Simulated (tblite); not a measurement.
Compound: C5H13PSi.
Atom-mapped SMILES: `[CH2:1]=[C:2]([CH3:3])[P:4]([SiH3:5])[CH2:6][CH3:7]` (hydrogens: H8, H9 on C1; H10, H11, H12 on C3; H13, H14, H15 on Si5; H16, H17 on C6; H18, H19, H20 on C7)

Geometry (GFN2-xTB, Å), atoms numbered from 1 in this order:
```xyz
20
C5H13PSi angstrom
C     -0.2592   -2.0812   -0.4464
C     -0.9159   -0.9280   -0.4083
C     -2.3390   -0.8440    0.0614
P     -0.2673    0.6428   -1.0712
Si    -0.6200    2.0035    0.6723
C      1.5809    0.4314   -0.9884
C      2.1798    0.1448    0.3827
H     -0.7212   -2.9957   -0.1071
H      0.7488   -2.1721   -0.8115
H     -2.7711   -1.8375    0.1634
H     -2.9338   -0.2695   -0.6481
H     -2.3945   -0.3384    1.0260
H      0.3254    3.1140    0.5407
H     -1.9888    2.5006    0.5336
H     -0.4714    1.4160    2.0093
H      1.9942    1.3626   -1.3893
H      1.8435   -0.3603   -1.6965
H      1.6860   -0.7013    0.8557
H      3.2397   -0.0868    0.2841
H      2.0790    1.0099    1.0346
```

Level: GFN2-xTB in tblite, geometry and Hessian alike; calculated harmonic values, unscaled, isolated species. This tight-binding method is rough: wavenumbers can miss measured ones by several per cent, in bad cases by 10 to 20. Modes of hydrogen on silicon can be 10 to 20 % off. One conformer, not necessarily the lowest.

Harmonic wavenumbers (cm⁻¹): 51.3, 106.1, 140.7, 150.1, 154.9, 164.6, 191.0, 248.1, 273.6, 350.7, 371.8, 422.0, 460.1, 501.5, 522.2, 632.1, 680.1, 690.0, 753.5, 756.9, 784.4, 810.6, 874.2, 944.2, 995.2, 1010.0, 1016.7, 1033.5, 1066.6, 1187.1, 1229.1, 1269.1, 1394.1, 1408.8, 1413.1, 1459.9, 1473.5, 1478.6, 1496.8, 1499.2, 1668.6, 2211.2, 2245.9, 2262.4, 2930.0, 2950.3, 2988.3, 3008.0, 3009.4, 3023.3, 3028.7, 3034.6, 3077.6, 3125.4.

A = 1849, B = 1621, C = 1084 MHz; mass 132.052 u (most abundant isotopes); point group C1, symmetry number 1.

Problem. Zero-point energy?

Solution. ½Σν̃ = 35015 cm⁻¹ = 418.87 kJ/mol.

Problem. Entropy at 273.15 K, 1 bar (ideal gas, RRHO, classical rotation)?

Solution. Translation 167.94, rotation 120.17, vibration 122.72: S = 410.8 J/(mol K).

Problem. And Cp and H(273.15 K) − H(0)?

Solution. Cp = 167.44 J/(mol K), of which vibrations give 134.19 (their classical limit is 54 R = 449.0); H(273.15 K) − H(0) = 27.64 kJ/mol without the zero-point energy, 18.55 from vibrations.

Problem. How do the functions run with temperature in this model?

Solution. 
| T (K) | S (J/(mol K)) | Cp (J/(mol K)) | H − H(0) (kJ/mol) | G − H(0) (kJ/mol) | ln q(vib) |
| --- | --- | --- | --- | --- | --- |
| 50 | 241.7 | 54.1 | 2.01 | -10.07 | 0.36 |
| 100 | 289.4 | 85.6 | 5.54 | -23.39 | 1.50 |
| 298.15 | 426.0 | 178.4 | 31.96 | -95.04 | 7.34 |
| 373.15 | 469.4 | 209.4 | 46.52 | -128.63 | 9.56 |
| 500 | 537.1 | 254.1 | 76.03 | -192.54 | 13.25 |
| 750 | 653.2 | 318.3 | 148.13 | -341.77 | 20.12 |
| 1000 | 751.1 | 361.8 | 233.48 | -517.64 | 26.41 |

q(vib) and H(0) count from the zero-point level.

Problem. Blend soft modes into free rotors: weight 1/[1 + (100 cm⁻¹/ν̃)⁴] for the oscillator and the rest for a rotor with moment μB/(μ + B), μ = h/(8π²ν), B = 10⁻⁴⁴ kg m². What vibrational entropy results?

Solution. 117.08 J/(mol K) in place of 122.72, which changes −T·S at 273.15 K by +1.54 kJ/mol.

Hindered rotation and anharmonicity are outside this model. Other conformers, if any are populated, would add a mixing term that is left out. The structure is chiral; the term R ln 2 for an equal mix with its mirror image is left out.
